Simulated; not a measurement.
Results at the PBE0-D4/def2-TZVP geometry: HOMO–LUMO gap (PBE/def2-TZVPP) 3.45 eV; HOMO–LUMO gap (ωB97M-V/def2-TZVPP) 9.59 eV; size of the dipole moment (PBE/def2-TZVPP) 1.47 D.

Each molecule was computed in one conformer, which needn't be the lowest.

**Question.** Which molecule gave them?
A. `[BH2][Al]([CH3])[NH2]`
B. `CB([SiH3])BS`
C. `BS[SiH2]BC`
D. `FB1OP[SiH2]1`

**Answer.** B. The others give `BS[SiH2]BC`: 3.47, 9.53, 1.84; `FB1OP[SiH2]1`: 4.30, 10.41, 1.78; `[BH2][Al]([CH3])[NH2]`: 2.76, 9.05, 0.95.

Wall-clock times of runs on species here: PBE0-D4/def2-TZVP vibrational analysis (2 runs), 2.2 to 2.7 min each. They ran on 2 threads of Arm Neoverse V1 or Intel Xeon Platinum 8375C. Shared hosts; development build.
